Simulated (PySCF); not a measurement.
A series of related molecules.

All values: PBE0/pcSseg-1 (PySCF) at GFN2-xTB geometries, gas phase, one conformer each.

Question: Rank by LUMO energy, lowest first.
A. `N#CCC1(N[SiH2]S)CC1`
B. `CCC1(N[SiH2]S)CC1`
C. `C/N=C/C1(N[SiH2]S)CC1`

Answer: C (-0.20 eV), A (0.17 eV), B (0.42 eV).

Question: Rank by dipole moment, lowest first.
A. `[CH3:1]/[N:2]=[CH:3]/[C:4]1([NH:5][SiH2:6][SH:7])[CH2:8][CH2:9]1` with N2–C3–C4–N5 0°, C3–C4–N5–Si6 -163°, C4–N5–Si6–S7 -179°, N5–Si6–S7–H 48°
B. `[CH3:1][CH2:2][C:3]1([NH:4][SiH2:5][SH:6])[CH2:7][CH2:8]1` with C1–C2–C3–N4 65°, C2–C3–N4–Si5 -136°, C3–N4–Si5–S6 177°, N4–Si5–S6–H 75°
C. `[N:1]#[C:2][CH2:3][C:4]1([NH:5][SiH2:6][SH:7])[CH2:8][CH2:9]1` with C2–C3–C4–N5 62°, C3–C4–N5–Si6 140°, C4–N5–Si6–S7 -179°, N5–Si6–S7–H 52°
D. `[NH2:1][CH2:2][C:3]1([NH:4][SiH2:5][SH:6])[CH2:7][CH2:8]1` with H–N1–C2–C3 59° and -60°, N1–C2–C3–N4 61°, C2–C3–N4–Si5 56°, C3–N4–Si5–S6 39°, N4–Si5–S6–H 47°
E. `[CH2:1]=[C:2]([CH3:3])[C:4]1([NH:5][SiH2:6][SH:7])[CH2:8][CH2:9]1` with C1–C2–C4–N5 100°, C2–C4–N5–Si6 -144°, C4–N5–Si6–S7 -178°, N5–Si6–S7–H 178°

Answer: E (1.71 D), B (2.42 D), D (3.12 D), A (4.03 D), C (4.31 D).

All values together:

```csv
SMILES,change,formula,μ (D),HOMO (eV),LUMO (eV),lowest IAO charge (e),highest IAO charge (e),lowest Hirshfeld charge (e),highest Hirshfeld charge (e)
S[SiH2]NC1CC1,parent,C3H9NSSi,2.44,-7.11,0.53,-0.684 (N),+0.839 (Si),-0.238 (N),+0.346 (Si)
C/N=C/C1(N[SiH2]S)CC1,H on C replaced by CH=NMe,C5H12N2SSi,4.03,-6.45,-0.20,-0.686 (N),+0.826 (Si),-0.246 (N),+0.339 (Si)
C=C(C)C1(N[SiH2]S)CC1,H on C replaced by isopropenyl,C6H13NSSi,1.71,-6.66,0.20,-0.668 (N),+0.841 (Si),-0.235 (N),+0.340 (Si)
N#CCC1(N[SiH2]S)CC1,H on C replaced by CH2CN,C5H10N2SSi,4.31,-7.24,0.17,-0.683 (N),+0.823 (Si),-0.238 (N),+0.342 (Si)
C#CC1(N[SiH2]S)CC1,H on C replaced by ethynyl,C5H9NSSi,1.59,-7.17,0.31,-0.670 (N),+0.855 (Si),-0.231 (N),+0.346 (Si)
NCC1(N[SiH2]S)CC1,H on C replaced by CH2NH2,C4H12N2SSi,3.12,-6.63,0.37,-0.682 (N),+0.817 (Si),-0.245 (N),+0.346 (Si)
CCC1(N[SiH2]S)CC1,H on C replaced by C2H5,C5H13NSSi,2.42,-6.60,0.42,-0.683 (N),+0.826 (Si),-0.234 (N),+0.342 (Si)
```

Conformers: `[SH:1][SiH2:2][NH:3][CH:4]1[CH2:5][CH2:6]1` with H–S1–Si2–N3 -56°, S1–Si2–N3–C4 175°, Si2–N3–C4–C5 -70°; `[CH3:1]/[N:2]=[CH:3]/[C:4]1([NH:5][SiH2:6][SH:7])[CH2:8][CH2:9]1` with N2–C3–C4–N5 0°, C3–C4–N5–Si6 -163°, C4–N5–Si6–S7 -179°, N5–Si6–S7–H 48°; `[CH2:1]=[C:2]([CH3:3])[C:4]1([NH:5][SiH2:6][SH:7])[CH2:8][CH2:9]1` with C1–C2–C4–N5 100°, C2–C4–N5–Si6 -144°, C4–N5–Si6–S7 -178°, N5–Si6–S7–H 178°; `[N:1]#[C:2][CH2:3][C:4]1([NH:5][SiH2:6][SH:7])[CH2:8][CH2:9]1` with C2–C3–C4–N5 62°, C3–C4–N5–Si6 140°, C4–N5–Si6–S7 -179°, N5–Si6–S7–H 52°; `[CH:1]#[C:2][C:3]1([NH:4][SiH2:5][SH:6])[CH2:7][CH2:8]1` with C2–C3–N4–Si5 -92°, C3–N4–Si5–S6 172°, N4–Si5–S6–H 175°; `[NH2:1][CH2:2][C:3]1([NH:4][SiH2:5][SH:6])[CH2:7][CH2:8]1` with H–N1–C2–C3 59° and -60°, N1–C2–C3–N4 61°, C2–C3–N4–Si5 56°, C3–N4–Si5–S6 39°, N4–Si5–S6–H 47°; `[CH3:1][CH2:2][C:3]1([NH:4][SiH2:5][SH:6])[CH2:7][CH2:8]1` with C1–C2–C3–N4 65°, C2–C3–N4–Si5 -136°, C3–N4–Si5–S6 177°, N4–Si5–S6–H 75°.

Question: Give the shifts from the parent, `S[SiH2]NC1CC1`.

Answer: 
| SMILES | change in μ (D) | change in HOMO (eV) | change in LUMO (eV) |
| --- | --- | --- | --- |
| C/N=C/C1(N[SiH2]S)CC1 | +1.59 | +0.66 | -0.73 |
| C=C(C)C1(N[SiH2]S)CC1 | -0.73 | +0.45 | -0.33 |
| N#CCC1(N[SiH2]S)CC1 | +1.87 | -0.13 | -0.36 |
| C#CC1(N[SiH2]S)CC1 | -0.85 | -0.06 | -0.22 |
| NCC1(N[SiH2]S)CC1 | +0.68 | +0.48 | -0.16 |
| CCC1(N[SiH2]S)CC1 | -0.02 | +0.51 | -0.11 |

Cost: 7 timed runs behind this (PBE0/pcSseg-1 NMR shielding; inputs of 15 to 22 atoms) took 35 to 96 s of wall time each (median 86 s), on one thread of Arm Neoverse N1. The hosts were shared, so the times are rough.
